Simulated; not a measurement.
ClZn (SMILES [Cl][Zn]), doublet, geometry from GFN2-xTB (such geometries of metal compounds can be far from the true shape) (the spin is typed, not shown lowest); SVWN5/def2-SV(P) run with an electronic-structure code.

A correct input:

Input for the program:
Input:
```yaml
crystal:
  periodic: [false, false, false]
  atoms:
    - {symbol: Zn, position_ang: [-0.00000000, -0.00000000, -0.79897282]}
    - {symbol: Cl, position_ang: [0.00000000, 0.00000000, 1.40995204]}
basis:
  gaussian:
    orbitals: def2-SV_P_.json
hamiltonian:
  xc: {name: SVWN5}
magnetization: {spin_polarized: true, initial_magnetization: 1}
```
The basis file holds def2-SV(P) in the JSON format of the Basis Set Exchange.

It converges to -2234.81818 Eh.

Edit:
```diff
 crystal:
-  periodic: [false, false, false]
   atoms:
```

Question: What happens when this is run?

Answer: periodic was left out. The program stops before any SCF cycle: `Error: YAML parse error: error: line 2 column 3: crystal: missing field 'lattice' (a structure is typed as 'lattice' and 'atoms', a molecule's as 'atoms' in Å alone, or read from a run's directory, 'checkpoint')`.

Edit:
```diff
   atoms:
-    - {symbol: Zn, position_ang: [-0.00000000, -0.00000000, -0.79897282]}
+    - {symbol: Zn, position: [-0.00000000, -0.00000000, -0.79897282]}
```

Question: Predict the outcome of the edited job.

Answer: position was typed without its unit. The program stops before any SCF cycle: `Error: invalid value for 'crystal.atoms': an atom of a molecule in open space has symbol and position_ang alone`.

Edit:
```diff
   xc: {name: SVWN5}
+total_charge: 1
 magnetization: {spin_polarized: true, initial_magnetization: 1}
```

Question: What does the program do after this edit?

Answer: The charge was typed as 1. The program stops before any SCF cycle: `Error: a molecule whose nuclei and cores have a total charge of 47 cannot have a net charge of 1 together with 1 unpaired electrons`.

Edit:
```diff
 magnetization: {spin_polarized: true, initial_magnetization: 1}
+total_charge: 0.5
```

Question: Predict the outcome of the edited job.

Answer: The charge isn't a whole number. The program stops before any SCF cycle: `Error: invalid value for 'total_charge': a molecule in open space takes a whole number`.
